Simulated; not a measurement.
Species: Hs15+. Configuration: [Hg] 5f8 6p5 (not the ground configuration). Calculated with a radial shooting solver on a logarithmic mesh with Libxc functionals: scalar-relativistic Kohn-Sham, r2SCAN, spin-polarised, spherical densities, finite nucleus; open shells are filled with parallel spins first (spin-orbit coupling, left out, can overturn this in heavy ions); meta-GGA in the generalised Kohn-Sham scheme; Fermi nuclear charge, rms radius 5.97 fm (estimated from 0.836 A^(1/3) + 0.57 fm).

Normalised radial functions P(r) = r R(r), r in bohr:

```
   r/bohr * 5d down, o 6s up, + 5f down (the largest magnitude, 1.5, reaches the edge; | marks zero, & curves that meet)
 0.000816                             & o
0.0009424                             &  o
 0.001088                             &  o
 0.001247                             &  o
  0.00144                             &  o
 0.001663                             &  o
 0.001905                             &  o
   0.0022                             &   o
 0.002521                             &   o
 0.002911                             &   o
 0.003362                             &   o
 0.003852                             &   o
 0.004449                             &   o
 0.005138                             &  o
 0.005886                             &  o
 0.006798                             &  o
 0.007788                             & o
 0.008995                             &o
  0.01039                             &
   0.0119                            o+*
  0.01374                           o +*
  0.01575                          o  +*
  0.01819                         o   + *
    0.021                        o    + *
  0.02406                        o    +  *
  0.02779                        o    +   *
  0.03209                        o    +    *
  0.03677                         o   |+     *
  0.04246                           o |+      *
  0.04865                             o +       *
  0.05618                             | +o       *
  0.06489                             |  + o      *
  0.07434                             |    + o    *
  0.08585                             |     +o  *
  0.09915                             |     o &
   0.1136                             |  o*     +
   0.1312                           & |           +
   0.1503                      *o     |            +
   0.1736                 *  o        |             +
   0.2005             *     o         |            +
   0.2297             *        o      |          +
   0.2652                 *          o|      +
   0.3039                        *    | +   o
   0.3509                        +    |   *       o
   0.4053                 +           |             &
   0.4643           +                 |          o          *
   0.5363       +                     |  o                       *
   0.6193     +                o      |                          *
   0.7096      +      o               |                       *
   0.8195       o+                    |                 *
   0.9388      o     +                |            *
    1.084         o       +           |       *
    1.252              o      +       |   *
    1.435                    o   +    | *
    1.657                        o  + |*
    1.913                           o+*
    2.192                            o&
    2.532                             &
      2.9                             &
     3.35                             &
```

5d down: eigenvalue -512.57 eV, 2 radial nodes at r = 0.126, 0.330 bohr, <r> = 0.618 bohr, 90 % of the charge inside 0.886 bohr. 6s up: eigenvalue -375.85 eV, 5 radial nodes at r = 0.0111, 0.0479, 0.124, 0.270, 0.561 bohr, <r> = 0.935 bohr, 90 % of the charge inside 1.30 bohr. 5f down: eigenvalue -324.59 eV, 1 radial node at r = 0.318 bohr, <r> = 0.715 bohr, 90 % of the charge inside 1.06 bohr.

Timing: the run behind this took 0.37 s on one thread (processor not recorded).
